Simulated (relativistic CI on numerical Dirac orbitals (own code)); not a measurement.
Radial Dirac CI calculation of Db XXXI: levels, rates and radial parameters.

Command:

```sh
python run_levels.py task.json out
```

Input:

```
atom Db  Z=105  charge=30  electrons=75
nucleus A=268  rms_radius_fm=5.9599
hamiltonian dirac-coulomb  breit=on  qed=on  c_scale=1
orbitals kli  potential=per-configuration
slater_scale 1
correlation none
mixing on
configurations
  [Xe] 4f14 5d7
  [Xe] 4f14 5d6 5f
  [Kr] 4d10 4f14 5s2 5p5 5d8
  [Xe] 4f14 5d5 5f2
  [Kr] 4d10 4f14 5s2 5p4 5d9
  [Xe] 4f14 5d6 6s
  [Xe] 4f14 5d6 5g
  [Kr] 4d10 4f14 5s2 5p5 5d7 5f
  [Kr] 4d10 4f14 5s 5p6 5d8
  [Xe] 4f14 5d6 6p
end
```

Hardware: one thread of Intel Xeon Platinum 8259CL, on a shared host. Rates were computed among at most 200 levels.

Question: How large is the problem, and how long does it take?

Answer: 4600 determinants at the lowest M give 4600 levels; 80 SCF iterations in all; about 8.1 s of CPU and 0.21 GiB at the peak.
